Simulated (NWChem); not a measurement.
|  | SMILES | formula | geometry optimised at |
|---|---|---|---|
| A | [F][Ag] | AgF | PBE0/def2-SVP |
| B | [BH] | BH, singlet | PBE0/def2-SVP |
| C | [CuH] | CuH | PBE0/def2-SVP |
| D | [AlH] | AlH, singlet | PBE0/def2-SVP |

Task: Rank by vertical ionisation energy (ΔSCF), lowest first, as NWChem gives it at B3LYP/def2-SVP; def2 core potentials past Kr.

Result: D (8.23 eV), C (9.22 eV), B (9.67 eV), A (10.61 eV)
